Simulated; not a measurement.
`C[Si](F)([SiH3])S` + `NC(O)=S` → `OC(=S)N[SiH3]` + `C[SiH](F)S`  (cleavage of the Si–Si bond)

Program: an electronic-structure code. Geometries: PBE0-D4/def2-TZVP. ΔE: electronic, gas phase. CCSD(T)/CBS adds triple-zeta CCSD(T) − MP2 to the extrapolated MP2 energy (def2 sets, frozen cores). Functionals use def2-TZVPP. One conformer a species, not always the lowest.

```tsv
level	ΔE (kJ/mol)
r2SCAN-D4	-48.6
ωB97X-V	-53.1
ωB97M-V	-59.4
PBE0	-42.1
HF/def2-TZVPP	-67.4
SCS-MP2/def2-TZVPP	-69.3
CCSD(T)/def2-TZVPP	-60.5
HF/CBS(def2)	-69.0
```

(1) What does CCSD(T)/CBS give? (An estimate is asked.)

Largest T1 diagnostic among the species: 0.016.

Results:

(1) The program gave: -59.4 kJ/mol. The listed levels differ from it by 10.8, 6.3, 0.0, 17.3, -8.0, -9.9, -1.1, -9.6 kJ/mol.

From PBE to PBE0 (25 % exact exchange), in def2-TZVPP and without D4, ΔE moves by −5.9 kJ/mol.

CCSD(T)/CBS has its own doubt, a few kJ/mol and more with outer-core shells, so smaller differences from it don't rank the levels.

Wall times of runs on species here: CCSD(T)/def2-TZVPP single point (4 runs), 37 s to 3.6 min each. They ran on 2 to 4 threads of Arm Neoverse V1 or Arm Neoverse V2 (where recorded). Some shared hosts; development build.
